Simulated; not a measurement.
Reaction (redistribution): `F[SiH](Cl)C(F)(F)F` + `O[SiH2][O][GeH3]` → `O[SiH2][SiH](F)Cl` + `FC(F)(F)[O][GeH3]`

Isolated molecules relaxed with PBE0-D4/def2-TZVP; ΔE leaves out vibrations. CBS: MP2 limit from def2 TZ/QZ plus the TZ coupled-cluster correction, frozen cores. Functionals use def2-TZVPP. For Ge outer-core shells are correlated without core-valence functions, which leaves a few kJ/mol of doubt a bond. Scalar relativity is left out up to krypton. One conformer a species, not always the lowest.

(1) Is it downhill or uphill in electronic energy at CCSD(T)/CBS, and by how much? (Estimate.)

(2) What do these levels give: r2SCAN-D4, PBE0-D4, ωB97X-V, B2PLYP, PBE, r2SCAN, HF/def2-TZVPP, MP2/def2-TZVPP, CCSD/def2-TZVPP, CCSD(T)/def2-TZVPP, HF/CBS(def2), MP2/CBS(def2)? (Best estimate.)

Largest T1 diagnostic among the species: 0.012.

Answers

(1) The calculation gave: Uphill: ΔE = +116.6 kJ/mol.

(2) The program gave: r2SCAN-D4 104.6, PBE0-D4 93.3, ωB97X-V 103.8, B2PLYP 116.7, PBE 93.0, r2SCAN 104.4, HF/def2-TZVPP 111.4, MP2/def2-TZVPP 122.1, CCSD/def2-TZVPP 113.3, CCSD(T)/def2-TZVPP 112.7, HF/CBS(def2) 114.3, MP2/CBS(def2) 126.0 kJ/mol.

Wall-clock times of runs on species here (8 to 10 atoms): PBE0-D4/def2-TZVPP single point (4 runs), 2 to 4.1 s each; CCSD(T)/def2-TZVPP single point (4 runs), 75 s to 6.7 min each. They ran on 4 threads of various Arm Neoverse and Intel Xeon processors (where recorded). Some hosts were shared, and the program was a development build.
